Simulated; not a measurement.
Reactions of CH₄Cl₂Si, SMILES `ClC[SiH2]Cl`.

Gas-phase electronic energies from the program, PBE0-D4/def2-TZVP geometries. CBS: MP2 limit from def2 TZ/QZ plus the TZ coupled-cluster correction, frozen cores. This one scheme is used for every species. Functionals use def2-TZVPP. def2 core potentials past Kr. For Ge, I, Sn outer-core shells are correlated without core-valence functions, which leaves a few kJ/mol of doubt a bond. Scalar relativity is left out up to krypton. One conformer a species, not always the lowest.

```
                                                                            reaction  CCSD(T)/CBS(def2) (kcal/mol)
                            `ClC[SiH2]Cl` + `O[SiH2]S` → `O[SiH](S)CCl` + `[SiH3]Cl`                          -0.5
                       `ClC[SiH2]Cl` + `CC[O][SnH3]` → `Cl[SiH2][O][SnH3]` + `CCCCl`                             ?
                                            `ClC[SiH2]Cl` + PH₃ → `P[SiH2]CCl` + HCl                             ?
                                   `ClC[SiH2]Cl` + `N=C=O` → `O=C=N[SiH2]Cl` + `CCl`                             ?
                     `ClC[SiH2]Cl` + `N[Si](O)(O)F` → `O[Si](O)(F)N[SiH2]Cl` + `CCl`                         -17.4
`ClC[SiH2]Cl` + `[SiH3][SiH2][NH][GeH3]` → `[SiH3][SiH2]N[SiH2]Cl` + `Cl[CH2][GeH3]`                         -11.4
                                             `ClC[SiH2]Cl` + H₂ → `[SiH3]Cl` + `CCl`                          -4.9
                                  `ClC[SiH2]Cl` + silanol → `[SiH3]OC[SiH2]Cl` + HCl                           8.9
                                             `ClC[SiH2]Cl` + HI → `Cl[SiH2]CI` + HCl                          -7.4
                                       `ClC[SiH2]Cl` + `BCl` → `ClBCCl` + `[SiH3]Cl`                          -1.4
```

(1) Fill in the missing values. (Estimate.)

Largest T1 diagnostic: 0.018, for `N=C=O`.

Answers

(1) The program gave: `ClC[SiH2]Cl` + `CC[O][SnH3]` → `Cl[SiH2][O][SnH3]` + `CCCCl`: -45.0 kcal/mol; `ClC[SiH2]Cl` + PH₃ → `P[SiH2]CCl` + HCl: +18.4 kcal/mol; `ClC[SiH2]Cl` + `N=C=O` → `O=C=N[SiH2]Cl` + `CCl`: -23.1 kcal/mol.

Wall times of runs on species here (2 to 13 atoms): PBE0-D4/def2-TZVPP single point (25 runs), 0.05 to 8 s each on 2 to 4 threads, plus one NVIDIA H100 GPU for one of the runs; PBE0-D4/def2-TZVP relaxation (25 runs), 0.15 s to 2.7 min each on 2 to 4 threads, plus one NVIDIA H100 GPU for one of the runs; CCSD(T)/def2-TZVPP single point (25 runs), 0.1 s to 8.8 min each on 2 to 4 threads, plus one NVIDIA H100 GPU for 2 of the runs; PBE0-D4/def2-TZVP vibrational analysis (21 runs), 0.15 s to 6.3 min each on 2 to 4 threads. They ran on various AMD EPYC, Arm Neoverse and Intel Xeon processors (where recorded). Some hosts and some GPUs were shared with other jobs. The program was a development build.
